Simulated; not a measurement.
Problem. These are the eigenvalues of the occupied orbitals of an atom or ion with whole-number occupations (eV). Calculated with a radial shooting solver on a logarithmic mesh with Libxc functionals: scalar-relativistic Kohn-Sham, BLYP, spin-polarised, spherical densities, finite nucleus; Fermi nuclear charge, rms radius of each element as measured or else 0.836 A^(1/3) + 0.57 fm.

1s up: -137084.9
1s down: -137084.3
2s up: -27545.13
2s down: -27544.53
2p up: -22646.21
2p down: -22645.63
3s up: -8235.601
3s down: -8229.179
3p up: -6892.342
3p down: -6885.398
3d up: -5842.709
3d down: -5837.204
4s up: -3222.802
4s down: -3213.279
4p up: -2769.254
4p down: -2760.359
4d up: -2362.109
4d down: -2353.185
4f up: -1963.057
4f down: -1952.795
5s up: -1662.430

Which element is it, and in what charge state? The configuration may be excited. Open shells, if any, are filled with parallel spins first.

Solution. Z = 98, californium, charge +41: Cf41+ in [Kr] 4d10 4f10 5s1. The list shows which subshells hold electrons but not how many an open one holds; the 1s level, -5037.8 hartree, gives Z - s = 100.4 by -(Z - s)^2/2, which with screening and relativity narrows Z to a few neighbours, and the depths of the outer levels then fix element, charge and occupations together.

The run behind this needed 0.22 s of wall time on one thread (processor not recorded).
